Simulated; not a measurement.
Reactions of AlF$_{2}$H$_{3}$Si, SMILES `F[SiH](F)[AlH2]`.

Gas-phase electronic energies from the program, PBE0-D4/def2-TZVP geometries. CCSD(T)/CBS adds triple-zeta CCSD(T) − MP2 to the extrapolated MP2 energy (def2 sets, frozen cores). This one scheme is used for every species. For Ge outer-core shells are correlated without core-valence functions, which leaves a few kJ/mol of doubt a bond. Scalar relativity is left out up to krypton. Each species was taken in one conformer, which may not be the lowest. Close contacts that the SMILES don't draw, and that count in the energies: S···Al 2.54 Å in `[AlH2][O]CS`.

(1) Order these by ΔE at CCSD(T)/CBS, lowest first. (Estimate.)
A. `F[SiH](F)[AlH2]` + GeH₄ → `F[SiH]([AlH2])[GeH3]` + H–F
B. `F[SiH](F)[AlH2]` + `OCS` → `[AlH2][O]CS` + `F[SiH2]F`
C. `F[SiH](F)[AlH2]` + `BC#CBO` → `OB[SiH](F)[AlH2]` + `BC#CF`

Largest T1 diagnostic: 0.016, for `BC#CBO`.

Answers

(1) B (-183.7 kJ/mol), A (+125.8 kJ/mol), C (+361.8 kJ/mol).

Wall-clock times of runs on species here: PBE0-D4/def2-TZVP vibrational analysis (10 runs), 1.2 s to 3.9 min each. They ran on 2 to 4 threads of various AMD EPYC, Arm Neoverse and Intel Xeon processors (where recorded). Some shared hosts; development build.
